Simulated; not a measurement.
Species: the caesium ion Cs4.75+. Configuration: [Kr] 4d10 5s2 5p(up 2, down 0.25) (fractional occupations, a model configuration).

Method: scalar-relativistic Kohn-Sham, r2SCAN, spin-polarised, spherical densities, finite nucleus; meta-GGA in the generalised Kohn-Sham scheme; Fermi nuclear charge, rms radius 4.8041 fm; computed with a radial shooting solver on a logarithmic mesh with Libxc functionals.

Energy parts (Ry):
total: -15564.4183
kinetic: 16399.3092
electron-nucleus: -37462.4832
Hartree: 5880.5145
exchange-correlation: -381.7589

Orbitals (lengths in bohr, moments of r in powers of bohr; <r^-3> diverges for s and p1/2):
| orbital | occ. | eigenvalue (Ry) | <r^-3> |
|---|---|---|---|
| 1s up | 1 | -2639.698 | - |
| 1s down | 1 | -2639.686 | - |
| 2s up | 1 | -418.8055 | - |
| 2s down | 1 | -418.8035 | - |
| 2p up | 3 | -375.8813 | 6589 |
| 2p down | 3 | -375.8732 | 6588 |
| 3s up | 1 | -90.77390 | - |
| 3s down | 1 | -90.76779 | - |
| 3p up | 3 | -76.87394 | 1289 |
| 3p down | 3 | -76.86543 | 1289 |
| 3d up | 5 | -56.49826 | 176.6 |
| 3d down | 5 | -56.48917 | 176.6 |
| 4s up | 1 | -20.54634 | - |
| 4s down | 1 | -20.52652 | - |
| 4p up | 3 | -16.06982 | 261.5 |
| 4p down | 3 | -16.05169 | 261.0 |
| 4d up | 5 | -9.52351 | 28.68 |
| 4d down | 5 | -9.49790 | 28.77 |
| 5s up | 1 | -5.66127 | - |
| 5s down | 1 | -5.45883 | - |
| 5p up | 2 | -4.48617 | 43.37 |
| 5p down | 0.25 | -4.27755 | 43.97 |

The highest occupied level is 5p down at -58.199 eV. The density falls to 0.001 e/bohr^3 at r = 3.27 bohr. Summed over all electrons, <r^2> = 28.69 bohr^2, which gives a Langevin (diamagnetic) susceptibility term of -22.7 x 10^-6 cm^3/mol. The electron density at the nucleus is 3.064e+05 e/bohr^3 (large components only). Spin moment in Bohr magnetons: 1.75. The spin density at the nucleus is -2.598 e/bohr^3 (1s -0.811, 2s 0.316, 3s 0.493, 4s 1.545, 5s -4.141).

Timing: the run behind this took 0.24 s on one thread (processor not recorded).
